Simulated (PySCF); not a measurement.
The multiplicity was assumed; other spin states weren't computed. def2 core potentials replace the inner electrons of Y. The geometry has S8 symmetry (within 0.05 Å) and had no frequency check at the DFT level, so a distortion to lower symmetry isn't ruled out.

Excitations are Tamm–Dancoff values on a coarser integration grid. The basis has no diffuse functions, so Rydberg states are missing or too high.

# H16O8Y (charge +3) (charge 3, multiplicity 1)

Level of theory: PySCF with TPSSh-D3(BJ)/def2-TZVP // PBE-D3(BJ)/def2-SVP.

The HOMO is -20.38 eV. The LUMO is -12.13 eV, the HOMO–LUMO gap comes out as 8.25 eV and the S1 excitation (TDA) comes out as 7.74 eV. The S1 oscillator strength is 0.008, the T1 excitation (TDA) is 7.62 eV and the S1–T1 gap (TDA) comes out as 0.12 eV. The vertical ionisation energy (Delta-SCF) is 22.43 eV and the vertical electron affinity (Delta-SCF) is 10.21 eV. The charge on the central atom (Mulliken) is 1.68 e and the total energy is -649.3051 Ha. The cost comes out as very roughly 2.3 core-hours.

Bonds (Å): Y1–O2 2.398, Y1–O5 2.397, Y1–O8 2.398, Y1–O11 2.397, Y1–O14 2.398, Y1–O17 2.397, Y1–O20 2.398, Y1–O23 2.397, O2–H3 0.982, O2–H4 0.982, O5–H6 0.982, O5–H7 0.982, O8–H9 0.982, O8–H10 0.982, O11–H12 0.982, O11–H13 0.982, O14–H15 0.982, O14–H16 0.982, O17–H18 0.982, O17–H19 0.982, O20–H21 0.982, O20–H22 0.982, O23–H24 0.982, O23–H25 0.982. Bond angles (°): O2–Y1–O5 73.0, O2–Y1–O8 114.9, O2–Y1–O11 73.1, O2–Y1–O14 77.8, O2–Y1–O17 142.4, O2–Y1–O20 142.3, O2–Y1–O23 77.9, O5–Y1–O8 73.1, O5–Y1–O11 114.4, O5–Y1–O14 77.9, O5–Y1–O17 78.0, O5–Y1–O20 142.5, O5–Y1–O23 142.4, O8–Y1–O11 73.1, O8–Y1–O14 142.3, O8–Y1–O17 77.9, O8–Y1–O20 77.8, O8–Y1–O23 142.4, O11–Y1–O14 142.5, O11–Y1–O17 142.5, O11–Y1–O20 77.9, O11–Y1–O23 78.0, O14–Y1–O17 73.0, O14–Y1–O20 114.8, O14–Y1–O23 73.1, O17–Y1–O20 73.1, O17–Y1–O23 114.5, O20–Y1–O23 73.0, Y1–O2–H3 126.7, Y1–O2–H4 128.3, H3–O2–H4 105.0, Y1–O5–H6 128.5, Y1–O5–H7 126.5, H6–O5–H7 105.0, Y1–O8–H9 128.3, Y1–O8–H10 126.7, H9–O8–H10 105.0, Y1–O11–H12 128.4, Y1–O11–H13 126.5, H12–O11–H13 105.0, Y1–O14–H15 128.3, Y1–O14–H16 126.6, H15–O14–H16 105.0, Y1–O17–H18 128.4, Y1–O17–H19 126.6, H18–O17–H19 105.0, Y1–O20–H21 126.6, Y1–O20–H22 128.3, H21–O20–H22 105.0, Y1–O23–H24 128.4, Y1–O23–H25 126.6, H24–O23–H25 105.0.
Charge +3, spin multiplicity 1.
